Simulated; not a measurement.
Total energies of HgCl₂ from the program at PBE-D4/def2-TZVP, gas phase (1 Eh = 27.2114 eV = 2625.5 kJ/mol). The reference geometry is relaxed at B3LYP-D4/def2-TZVP.

```xyz
3

Hg    0.000    0.002   -0.001
Cl   -0.520   -0.913   -2.028
Cl    0.520    0.911    2.029
```

```tsv
state	geometry	energy (Eh)
charge 0 singlet	reference	-1073.64963
charge 1 doublet	reference	-1073.25930
charge 1 doublet	relaxed at B3LYP-D4/def2-TZVP	-1073.25933
free Hg atom (singlet)	–	-153.55657
free Cl atom (doublet)	–	-459.95840
```

In the def2 sets Hg takes a core potential; there is no spin–orbit coupling.

**Question.** Work out the vertical ionisation energy to the doublet.

**Answer.** E(charge 1 doublet) − E(charge 0 singlet) = -1073.25930 − (-1073.64963) = 0.39033 Eh = 10.62 eV. For comparison, −ε of the highest occupied level is 7.55 eV at this level, 3.07 eV less.

**Question.** How much does the charge 1 doublet relax, and what is the adiabatic ionisation energy?

**Answer.** Relaxation: -1073.25930 − (-1073.25933) = 0.00003 Eh = 0.00 eV. Adiabatic ionisation energy: 0.39030 Eh = 10.62 eV, without zero-point energy. 

**Question.** What is the binding energy per atom against free atoms?

**Answer.** Atoms: 1 × (-153.55657) + 2 × (-459.95840) = -1073.47337 Eh. Binding: -1073.47337 − (-1073.64963) = 0.17626 Eh = 4.80 eV, or 1.60 eV for each of 3 atoms (no zero-point energy, no counterpoise term).

At PBE-D4/def2-TZVP the gap within one spin of the charge 1 doublet nearly closes, so an electron or hole may be smeared out by delocalisation error. At PBE-D4/def2-TZVP the gap within one spin of the relaxed charge 1 doublet nearly closes, so an electron or hole may be smeared out by delocalisation error.

Run times: 3 timed runs behind this (PBE-D4/def2-TZVP single point; inputs of 3 atoms) took 2 to 6 s of wall time each, on 2 threads of Intel Xeon Platinum 8488C. Launch command: `dft run in.yaml --threads 2 --pin off --events-out ev --progress --plain --max-ram 4352MiB`. The hosts were shared, and the program was a development build.
